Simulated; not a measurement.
Values are calculated unless marked as measured or tabulated.
Pa IV, configuration [Rn] 5f2. Level of theory: scalar-relativistic Kohn-Sham, r2SCAN, spin-unpolarised, spherical densities, finite nucleus; meta-GGA in the generalised Kohn-Sham scheme; Fermi nuclear charge, rms radius 5.6995 fm (a radial shooting solver on a logarithmic mesh with Libxc functionals).

Unscreened Slater integrals over Kohn-Sham orbitals (hartree).

integral,value
"F0(5f,5f)",0.61576
"F2(5f,5f)",0.30254
"F4(5f,5f)",0.19535
"F6(5f,5f)",0.14251
"F0(5f,6p)",0.53522
"F2(5f,6p)",0.25249
"G2(5f,6p)",0.18682
"G4(5f,6p)",0.13522
"F0(5f,6s)",0.60019
"G3(5f,6s)",0.20465
"F0(5f,5d)",0.74239
"F2(5f,5d)",0.33556
"F4(5f,5d)",0.21104
"G1(5f,5d)",0.38532
"G3(5f,5d)",0.23627
"G5(5f,5d)",0.16788
"F0(6p,6p)",0.49375
"F2(6p,6p)",0.27161
"F0(6p,6s)",0.53479
"G1(6p,6s)",0.33842
"F0(6p,5d)",0.60010
"F2(6p,5d)",0.20204
"G1(6p,5d)",0.061519
"G3(6p,5d)",0.058326
"F0(6s,6s)",0.59418
"F0(6s,5d)",0.69957
"G2(6s,5d)",0.12203
"F0(5d,5d)",0.99115
"F2(5d,5d)",0.52544
"F4(5d,5d)",0.35741

Derived for the open shells (J is the average intra-shell exchange parameter used in DFT+U). 5f: F4/F2 = 0.646, F6/F2 = 0.471, J = (286 F2 + 195 F4 + 250 F6)/6435 = 0.02490 hartree.

The calculation behind this needed 0.16 s (wall time) on one thread (processor not recorded).
